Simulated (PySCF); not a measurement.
PySCF input (BP86/def2-TZVPD):

```python
from pyscf import gto, scf, dft

mol = gto.M(
    atom='''
    C    -1.07726718    0.31070560   -0.28901821
    S     0.51175678   -0.09098563    0.09072573
    H    -1.72450539   -0.40846356    0.28249763
    ''',
    basis='def2-tzvpd',
    charge=-1,
    spin=0,
    verbose=4,
)

mf = dft.RKS(mol, xc='bp86').density_fit(auxbasis='def2-universal-jkfit')
mf.grids.level = 3
mf.conv_tol = 1e-9
mf.max_cycle = 100
mf.max_memory = 1500
mf.kernel()
if not mf.converged:
    mf = mf.newton()
    mf.kernel(mf.make_rdm1())
mf.analyze()
```

End of the output:

```
Extra cycle  E= -436.91126652647  delta_E= 1.58e-10  |g|= 2.42e-05  |ddm|= 4.24e-05
converged SCF energy = -436.91126652647
**** SCF Summaries ****
Total Energy =                        -436.911266526469603
Nuclear Repulsion Energy =              36.755704364668368
One-electron Energy =                 -680.272807547705156
Two-electron Energy =                  206.605836656567192
Two-electron Coulomb Energy =          238.228407789661844
DFT Exchange-Correlation Energy =      -31.622571133094652
HOMO-LUMO gap [eV] =                     1.020440513624955
**** MO energy ****
MO #1   energy= -87.8650303467412  occ= 2
MO #2   energy= -9.71061443336347  occ= 2
MO #3   energy= -7.44452890519743  occ= 2
MO #4   energy= -5.46486530421712  occ= 2
MO #5   energy= -5.46327783957664  occ= 2
MO #6   energy= -5.45657324559513  occ= 2
MO #7   energy= -0.469067705645397 occ= 2
MO #8   energy= -0.270954119500786 occ= 2
MO #9   energy= -0.118343316910206 occ= 2
MO #10  energy= -0.0544783720970261 occ= 2
MO #11  energy= -0.0333490609907117 occ= 2
MO #12  energy= 0.0664222950520852 occ= 2
MO #13  energy= 0.103922792559818  occ= 0
MO #14  energy= 0.142933818251149  occ= 0
MO #15  energy= 0.160779142339386  occ= 0
MO #16  energy= 0.170754811884166  occ= 0
MO #17  energy= 0.179045141224405  occ= 0
MO #18  energy= 0.224843979679154  occ= 0
MO #19  energy= 0.256959800510268  occ= 0
MO #20  energy= 0.271628874208916  occ= 0
MO #21  energy= 0.290866623987355  occ= 0
MO #22  energy= 0.302106156597721  occ= 0
MO #23  energy= 0.329739725459186  occ= 0
MO #24  energy= 0.339641404302258  occ= 0
MO #25  energy= 0.361351643138153  occ= 0
MO #26  energy= 0.369984440719147  occ= 0
MO #27  energy= 0.391895333902128  occ= 0
MO #28  energy= 0.400487931381482  occ= 0
MO #29  energy= 0.408097176912164  occ= 0
MO #30  energy= 0.439587816804202  occ= 0
MO #31  energy= 0.455901985935421  occ= 0
MO #32  energy= 0.466716106626853  occ= 0
MO #33  energy= 0.495391089735936  occ= 0
MO #34  energy= 0.528102598490064  occ= 0
MO #35  energy= 0.537473071435426  occ= 0
MO #36  energy= 0.581739348843943  occ= 0
MO #37  energy= 0.618424269377311  occ= 0
MO #38  energy= 0.655337833397944  occ= 0
MO #39  energy= 0.65558592973152   occ= 0
MO #40  energy= 0.660150513744972  occ= 0
MO #41  energy= 0.665935745946359  occ= 0
MO #42  energy= 0.708856570441014  occ= 0
MO #43  energy= 0.715799066523776  occ= 0
MO #44  energy= 0.754908805052072  occ= 0
MO #45  energy= 0.845111882199987  occ= 0
MO #46  energy= 0.895606242364817  occ= 0
MO #47  energy= 1.01353866424802   occ= 0
MO #48  energy= 1.08893046245759   occ= 0
MO #49  energy= 1.14444111338162   occ= 0
MO #50  energy= 1.16643175979643   occ= 0
MO #51  energy= 1.24118649502488   occ= 0
MO #52  energy= 1.29477493086471   occ= 0
MO #53  energy= 1.68485828426455   occ= 0
MO #54  energy= 1.7024481512903    occ= 0
MO #55  energy= 1.72368220897767   occ= 0
MO #56  energy= 1.73532945284113   occ= 0
MO #57  energy= 1.73843595332389   occ= 0
MO #58  energy= 1.74905107388648   occ= 0
MO #59  energy= 1.75142397469358   occ= 0
MO #60  energy= 1.80421515762129   occ= 0
MO #61  energy= 1.80786380606113   occ= 0
MO #62  energy= 1.82381299629718   occ= 0
MO #63  energy= 1.84559488923351   occ= 0
MO #64  energy= 1.92359614108922   occ= 0
MO #65  energy= 1.97987215436828   occ= 0
MO #66  energy= 2.03717927464247   occ= 0
MO #67  energy= 2.07187917818233   occ= 0
MO #68  energy= 2.08038412134114   occ= 0
MO #69  energy= 2.08734807317969   occ= 0
MO #70  energy= 2.22894576993166   occ= 0
MO #71  energy= 2.26145454070078   occ= 0
MO #72  energy= 2.463792864334     occ= 0
MO #73  energy= 2.52491269529028   occ= 0
MO #74  energy= 2.74048867923627   occ= 0
MO #75  energy= 2.82527590419283   occ= 0
MO #76  energy= 2.97489993110175   occ= 0
MO #77  energy= 3.20005706988452   occ= 0
MO #78  energy= 3.24768279105718   occ= 0
MO #79  energy= 3.26662982917395   occ= 0
MO #80  energy= 3.28776316440356   occ= 0
MO #81  energy= 3.35052481716841   occ= 0
MO #82  energy= 3.40458875288231   occ= 0
MO #83  energy= 3.59393341810204   occ= 0
MO #84  energy= 3.60439278302793   occ= 0
MO #85  energy= 3.7679350518533    occ= 0
MO #86  energy= 3.8670944226234    occ= 0
MO #87  energy= 4.38015963345822   occ= 0
MO #88  energy= 8.98802497765745   occ= 0
MO #89  energy= 9.01126935955063   occ= 0
MO #90  energy= 9.39411594664973   occ= 0
MO #91  energy= 19.6420494935283   occ= 0
MO #92  energy= 21.7884273581272   occ= 0
 ** Mulliken pop on meta-lowdin orthogonal AOs  **
 ** Mulliken pop  **
pop of  0 C 1s            1.99987
pop of  0 C 2s            1.50449
pop of  0 C 3s            0.02880
pop of  0 C 4s            0.00603
pop of  0 C 5s            0.00283
pop of  0 C 6s            0.00133
pop of  0 C 2px           1.00496
pop of  0 C 2py           1.08377
pop of  0 C 2pz           0.93236
pop of  0 C 3px           0.00522
pop of  0 C 3py           0.00899
pop of  0 C 3pz           0.00674
pop of  0 C 4px           0.00072
pop of  0 C 4py           0.00156
pop of  0 C 4pz           0.00122
pop of  0 C 3dxy          0.00244
pop of  0 C 3dyz          0.00496
pop of  0 C 3dz^2         0.00217
pop of  0 C 3dxz          0.00219
pop of  0 C 3dx2-y2       0.00316
pop of  0 C 4dxy          0.00120
pop of  0 C 4dyz          0.00036
pop of  0 C 4dz^2         0.00027
pop of  0 C 4dxz          0.00073
pop of  0 C 4dx2-y2       0.00036
pop of  0 C 5dxy          0.00675
pop of  0 C 5dyz          0.00008
pop of  0 C 5dz^2         0.00056
pop of  0 C 5dxz          0.00431
pop of  0 C 5dx2-y2       0.00149
pop of  0 C 4f-3          0.00054
pop of  0 C 4f-2          0.00012
pop of  0 C 4f-1          0.00003
pop of  0 C 4f+0          0.00039
pop of  0 C 4f+1          0.00030
pop of  0 C 4f+2          0.00016
pop of  0 C 4f+3          0.00064
pop of  1 S 1s            1.99999
pop of  1 S 2s            1.99960
pop of  1 S 3s            1.79542
pop of  1 S 4s            0.01661
pop of  1 S 5s            0.00467
pop of  1 S 6s            0.00232
pop of  1 S 2px           1.99982
pop of  1 S 2py           1.99984
pop of  1 S 2pz           1.99983
pop of  1 S 3px           1.26917
pop of  1 S 3py           1.67128
pop of  1 S 3pz           1.56811
pop of  1 S 4px           0.00581
pop of  1 S 4py           0.01149
pop of  1 S 4pz           0.00842
pop of  1 S 5px           0.00145
pop of  1 S 5py           0.00157
pop of  1 S 5pz           0.00139
pop of  1 S 6px           0.00075
pop of  1 S 6py           0.00009
pop of  1 S 6pz           0.00008
pop of  1 S 7px           0.00015
pop of  1 S 7py           0.00017
pop of  1 S 7pz           0.00015
pop of  1 S 3dxy          0.01158
pop of  1 S 3dyz          0.00112
pop of  1 S 3dz^2         0.00263
pop of  1 S 3dxz          0.00929
pop of  1 S 3dx2-y2       0.00758
pop of  1 S 4dxy          0.00399
pop of  1 S 4dyz          0.00043
pop of  1 S 4dz^2         0.00028
pop of  1 S 4dxz          0.00259
pop of  1 S 4dx2-y2       0.00094
pop of  1 S 5dxy          0.00644
pop of  1 S 5dyz          0.00060
pop of  1 S 5dz^2         0.00021
pop of  1 S 5dxz          0.00430
pop of  1 S 5dx2-y2       0.00082
pop of  1 S 4f-3          0.00036
pop of  1 S 4f-2          0.00017
pop of  1 S 4f-1          0.00003
pop of  1 S 4f+0          0.00012
pop of  1 S 4f+1          0.00020
pop of  1 S 4f+2          0.00024
pop of  1 S 4f+3          0.00034
pop of  2 H 1s            0.93703
pop of  2 H 2s            0.00874
pop of  2 H 3s            0.00203
pop of  2 H 2px           0.00136
pop of  2 H 2py           0.00369
pop of  2 H 2pz           0.00281
pop of  2 H 3px           0.00099
pop of  2 H 3py           0.00517
pop of  2 H 3pz           0.00358
 ** Mulliken atomic charges  **
charge of    0C =     -0.62212
charge of    1S =     -0.41248
charge of    2H =      0.03460

WARN: System has nonzero charge -1; the dipole moment is origin-dependent.
Location of origin: [0. 0. 0.]

Dipole moment(X, Y, Z, Debye):  0.92334, -1.19982,  1.01564
```
